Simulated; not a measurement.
The numbers below are computed, except where a source is named.
The mean radii <r> (bohr) of the occupied orbitals of an atom or ion are listed with their occupations. Code: a radial shooting solver on a logarithmic mesh with Libxc functionals. Model: Dirac Kohn-Sham, relativistic LDA (MacDonald-Vosko exchange, VWN5 correlation), spin-unpolarised, spherical densities, finite nucleus; Fermi nuclear charge, rms radius of each element as measured or else 0.836 A^(1/3) + 0.57 fm.

| orbital | occ. | <r> |
|---|---|---|
| 1s1/2 | 2 | 0.009054 |
| 2s1/2 | 2 | 0.03706 |
| 2p1/2 | 2 | 0.02827 |
| 2p3/2 | 4 | 0.04253 |
| 3s1/2 | 2 | 0.09893 |
| 3p1/2 | 2 | 0.09083 |
| 3p3/2 | 4 | 0.1162 |
| 3d3/2 | 4 | 0.09871 |
| 3d5/2 | 6 | 0.1054 |
| 4s1/2 | 2 | 0.2121 |
| 4p1/2 | 2 | 0.2069 |
| 4p3/2 | 4 | 0.2526 |
| 4d3/2 | 4 | 0.2431 |
| 4d5/2 | 6 | 0.2548 |
| 4f5/2 | 6 | 0.2332 |
| 4f7/2 | 8 | 0.2386 |
| 5s1/2 | 2 | 0.4141 |
| 5p1/2 | 2 | 0.4178 |
| 5p3/2 | 4 | 0.5018 |
| 5d3/2 | 4 | 0.5207 |
| 5d5/2 | 6 | 0.5431 |
| 6s1/2 | 2 | 0.7726 |
| 5f5/2 | 6 | 0.5839 |
| 5f7/2 | 7 | 0.5946 |

Name the element and its charge.

Answer. Z = 117, tennessine, charge +24: Ts24+ in [Hg] 5f(5/2: 6, 7/2: 7). The 1s radius gives Z: for a bare nucleus <r> = (2 gamma + 1)/(2Z) with gamma = sqrt(1 - (Z/c)^2), 0.008723 bohr for Z = 117, and screening makes it slightly larger (0.009054 here). The occupations add up to 93, and the charge is Z minus that.

Cost: the run behind this took 0.24 s of wall time on one thread (processor not recorded).
